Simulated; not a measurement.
Reactions of `[CH3][SnH]([F])[I]`.

Computed with an electronic-structure code on PBE0-D4/def2-TZVP structures; ΔE is electronic, products minus reactants. CBS: MP2 limit from def2 TZ/QZ plus the TZ coupled-cluster correction, frozen cores. This one scheme is used for every species, atoms too. Functionals use def2-TZVPP. No spin–orbit coupling; open shells (•) take unrestricted orbitals. Spin–orbit coupling would lower the free atoms: a little for F. def2 core potentials past Kr. For Br, Ga, Ge, I, Se, Sn outer-core shells are correlated without core-valence functions, so the limit isn't a true one: a few kJ/mol of doubt a bond, and 10 to 20 or more in all where bonds break to atoms. Scalar relativity is left out up to krypton. One conformer a species, not always the lowest.

| reaction | CCSD/CBS(def2) (eV) | ωB97M-V (eV) | PBE-D4 (eV) | B2PLYP (eV) |
| --- | --- | --- | --- | --- |
| `[CH3][SnH]([F])[I]` + `CCOC(F)F` → `CC[O][SnH]([CH3])[F]` + `FC(F)I` | 1.47 | 1.46 | 1.32 | 1.42 |
| `[CH3][SnH]([F])[I]` + `[NH2][Ge]([F])([F])[Cl]` → `[CH3][SnH]([NH2])[F]` + `[F][Ge]([F])([Cl])[I]` | 0.76 | 0.70 | 0.63 | 0.70 |
| `[CH3][SnH]([F])[I]` + `[F][Ga]([F])[SeH]` → `[CH3][SnH]([F])[SeH]` + `[F][Ga]([F])[I]` | 0.17 | 0.15 | 0.15 | 0.15 |
| `[CH3][SnH]([F])[I]` + `C#CCCC` → `C#[C][SnH]([CH3])[F]` + `CCCI` | 1.25 | 1.27 | 1.32 | 1.26 |
| `[CH3][SnH]([F])[I]` + `C=C(N)[SiH3]` → `[CH3][SnH]([F])[SiH3]` + `C=C(N)I` | 1.42 | 1.40 | 1.23 | 1.37 |
| `[CH3][SnH]([F])[I]` + `C[S][AlH2]` → `[CH3][SnH2][I]` + `C[S][AlH][F]` | -1.29 | -1.27 | -1.17 | -1.27 |
| `[CH3][SnH]([F])[I]` → F• + `[CH3][SnH][I]`• | 5.16 | 5.09 | 5.16 | 5.03 |
| `[CH3][SnH]([F])[I]` + HBr → `[CH3][SnH]([F])[Br]` + HI | 0.08 | 0.04 | 0.07 | 0.05 |
| `[CH3][SnH]([F])[I]` + H₂O → `[CH3][SnH]([OH])[F]` + HI | 0.97 | 0.89 | 0.91 | 0.86 |
| `[CH3][SnH]([F])[I]` + H₂Se → `[CH3][SnH]([F])[SeH]` + HI | 0.36 | 0.34 | 0.31 | 0.34 |

(1) Give the CCSD(T)/CBS values in the same order. (Best estimate.)

Largest T1 diagnostic: 0.013, for `[CH3][SnH]([OH])[F]`.

Answers

(1) The calculation gave: 1.40, 0.73, 0.17, 1.21, 1.39, -1.27, 5.28, 0.08, 0.96, 0.35 eV.

Wall times of runs on species here (2 to 15 atoms): PBE-D4/def2-TZVPP single point (26 runs), 0.25 to 4.6 s each on 2 to 4 threads, plus one NVIDIA H100 GPU for one of the runs; B97M-V/def2-TZVPP single point (24 runs), 0.55 to 12 s each on 2 to 4 threads; PBE0-D4/def2-TZVP relaxation (26 runs), 0.8 to 73 s each on 2 to 4 threads, plus one NVIDIA H100 GPU for one of the runs; PBE0-D4/def2-TZVP vibrational analysis (24 runs), 0.8 s to 3.2 min each on 2 to 4 threads. They ran on various AMD EPYC, Arm Neoverse and Intel Xeon processors (where recorded). Some hosts and some GPUs were shared with other jobs. The program was a development build.
